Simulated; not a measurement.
Total energies of cis-Cu(acnac)2 (C₁₀H₁₆CuN₂O₂) from the program at PBE-D4/def2-TZVP, gas phase (1 Eh = 27.2114 eV = 2625.5 kJ/mol). The reference geometry is relaxed at PBE-D4/def2-SVP.

```
                 state                    geometry  energy (Eh)
      charge 0 doublet                   reference  -2290.49266
      charge 1 triplet                   reference  -2290.24282
      charge 1 triplet  relaxed at PBE-D4/def2-SVP  -2290.24417
     charge -1 singlet                   reference  -2290.50818
     charge -1 singlet  relaxed at PBE-D4/def2-SVP  -2290.53997
free Cu atom (doublet)                           –  -1640.24447
 free O atom (triplet)                           –    -75.00967
 free C atom (triplet)                           –    -37.79597
 free N atom (quartet)                           –    -54.53214
 free H atom (doublet)                           –     -0.49962
```

Single mean-field runs in def2-TZVP are fitted with def2-universal-jkfit.

Work out the vertical ionisation energy to the triplet.

E(charge 1 triplet) − E(charge 0 doublet) = -2290.24282 − (-2290.49266) = 0.24984 Eh = 6.80 eV. For comparison, −ε of the highest occupied level of the spin that leaves is 4.65 eV at this level, 2.15 eV less.

Work out the vertical electron affinity, to the singlet.

E(charge 0 doublet) − E(charge -1 singlet) = -2290.49266 − (-2290.50818) = 0.01552 Eh = 0.42 eV. The basis lacks diffuse functions, which makes affinities too small.

Give the fundamental gap IE − EA, the Mulliken electronegativity (IE + EA)/2 and the hardness (IE − EA)/2.

From the values in Eh: IE − EA = 0.24984 − 0.01552 = 0.23432 Eh = 6.38 eV; (IE + EA)/2 = 3.61 eV; (IE − EA)/2 = 3.19 eV.

How much does the charge 1 triplet relax, and what is the adiabatic ionisation energy?

Relaxation: -2290.24282 − (-2290.24417) = 0.00135 Eh = 0.04 eV. Adiabatic ionisation energy: 0.24849 Eh = 6.76 eV, without zero-point energy. 

How much does the charge -1 singlet relax, and what is the adiabatic electron affinity?

Relaxation: -2290.50818 − (-2290.53997) = 0.03179 Eh = 0.87 eV. Adiabatic electron affinity: 0.04731 Eh = 1.29 eV, without zero-point energy. 

What is the binding energy per atom against free atoms?

Atoms: 1 × (-1640.24447) + 2 × (-75.00967) + 10 × (-37.79597) + 2 × (-54.53214) + 16 × (-0.49962) = -2285.28171 Eh. Binding: -2285.28171 − (-2290.49266) = 5.21095 Eh = 141.80 eV, or 4.57 eV for each of 31 atoms (no zero-point energy, no counterpoise term).

At PBE-D4/def2-TZVP the highest occupied level of the charge -1 singlet lies above zero (up to 2.36 eV). By energy differences its removal costs 0.42 eV (vertical, to the charge 0 doublet, at PBE-D4/def2-TZVP), and other spins of that charge weren't run; self-interaction error and the lack of diffuse functions both raise the level. At PBE-D4/def2-TZVP the highest occupied level of the relaxed charge -1 singlet lies above zero (up to 0.86 eV). By energy differences its removal costs 1.29 eV (each at its own geometry, to the charge 0 doublet, at PBE-D4/def2-TZVP), and other spins of that charge weren't run; self-interaction error and the lack of diffuse functions both raise the level. This restricted singlet of an open-shell metal (gap down to 0.01 eV) wasn't tested against broken symmetry.

Cost: 5 timed runs behind this (PBE-D4/def2-TZVP single point; inputs of 31 atoms) took 5.5 to 8 s of wall time each (median 6 s), on one NVIDIA H100 GPU, with 2 threads of AMD EPYC 7R13. Launch command: `dft run in.yaml --threads 2 --pin off --events-out ev --progress --plain --max-ram 32768MiB --backend cuda --devices 0, --max-vram 18GiB`. The hosts and some GPUs were shared, and the program was a development build.
